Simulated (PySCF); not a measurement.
From one molecule to another.

First species: C₅H₁₂N₂.
Atom-mapped SMILES: `[NH2:1][CH2:2][C@@H:3]([NH2:4])[CH:5]1[CH2:6][CH2:7]1` (hydrogens: H8, H9 on N1; H10, H11 on C2; H12 on C3; H13, H14 on N4; H15 on C5; H16, H17 on C6; H18, H19 on C7)

Second species: C4H5F3.
Geometry (GFN2-xTB, Å), atoms numbered from 1 in this order:
```
atom  x, y, z in Å
F1     2.1720    0.2813   -1.1250
C2     1.0486   -0.4315   -0.8688
F3     1.4506   -1.7234   -0.7446
C4     0.3959    0.0464    0.4000
C5    -0.9998   -0.4293    0.7141
C6    -0.7700    0.9872    0.3137
F7    -1.1878    1.3710   -0.9226
H8     0.3935   -0.3663   -1.7504
H9     1.0980    0.1784    1.2132
H10   -1.4745   -1.0762   -0.0077
H11   -1.2534   -0.6453    1.7391
H12   -0.8719    1.8070    1.0129
```

Levels: PBE0/def2-SVPD for dipole moment, HOMO energy, LUMO energy, HOMO–LUMO gap, static isotropic polarisability and electronic spatial extent ⟨r²⟩ about the centre of nuclear charge; TDDFT PBE0/def2-SVPD for lowest singlet excitation; TDA PBE0/def2-SVPD for lowest triplet excitation (Tamm–Dancoff); GFN2-xTB for rotational constant A and rotational constant C. Geometries: GFN2-xTB. Each species is one conformer at its optimised geometry, gas phase, non-relativistic unless stated. Electronic properties by PySCF.

Dipoles, sizes and rotational constants follow the conformer. The torsions of the flexible species, by atom-mapped SMILES:
- `[NH2:1][CH2:2][C@@H:3]([NH2:4])[CH:5]1[CH2:6][CH2:7]1`: N1–C2–C3–N4 57°, C2–C3–C5–C6 157°, H–N1–C2–C3 -54°, H–N1–C2–C3 63°, H–N4–C3–C2 64°, H–N4–C3–C2 -178°
- `[F:1][CH:2]([F:3])[C@@H:4]1[CH2:5][C@@H:6]1[F:7]`: F1–C2–C4–C5 168°

Q: Which of the two has the higher rotational constant A, and by how much?

A: The first: 5.042 GHz against 4.413 GHz, a difference of 0.629 GHz.

Q: Which has the higher T1 energy?

A: The second: 7.80 eV against 6.01 eV, a difference of 1.79 eV.

Q: Which has the higher rotational constant C?

A: The second: 1.541 GHz against 1.318 GHz, a difference of 0.223 GHz.

Q: Which has the higher static isotropic polarisability?

A: The first: 76.4 au against 48.3 au, a difference of 28.1 au.

Q: Which has the higher LUMO energy?

A: The first: 0.76 eV against 0.65 eV, a difference of 0.11 eV.

Q: Which of the two has the higher ⟨r²⟩, and by how much?

A: The first: 955 bohr² against 747 bohr², a difference of 208 bohr².

Q: Which of the two has the higher HOMO–LUMO gap, and by how much?

A: The second: 9.51 eV against 7.34 eV, a difference of 2.17 eV.

Q: Which of the two has the higher HOMO energy, and by how much?

A: The first: -6.58 eV against -8.86 eV, a difference of 2.28 eV.

On the first: The polarisability is 11.33 Å³ as a volume (1 au = 0.148185 Å³), or 1.36 au for each of the 56 electrons. The vertical singlet–triplet gap S1 − T1 is 0.20 eV (TDDFT singlet less Tamm–Dancoff triplet; S1: HOMO→LUMO, weight 0.72; T1: HOMO→LUMO, weight 0.57).

On the second: S1 lies 1.42 eV below the HOMO–LUMO gap; its leading configuration is HOMO→LUMO, weight 0.94. The 6 singlets span 8.09 to 9.23 eV, and their oscillator strengths add up to 0.08.

Cost: of two timed runs behind this (TDDFT PBE0/def2-SVPD; inputs of 12 to 19 atoms), the shorter took 17 s of wall time and the longer 2.2 min, on one thread of AMD EPYC 9R14 or Intel Xeon at 2.5 GHz. The hosts were shared with other jobs, which can slow a run.
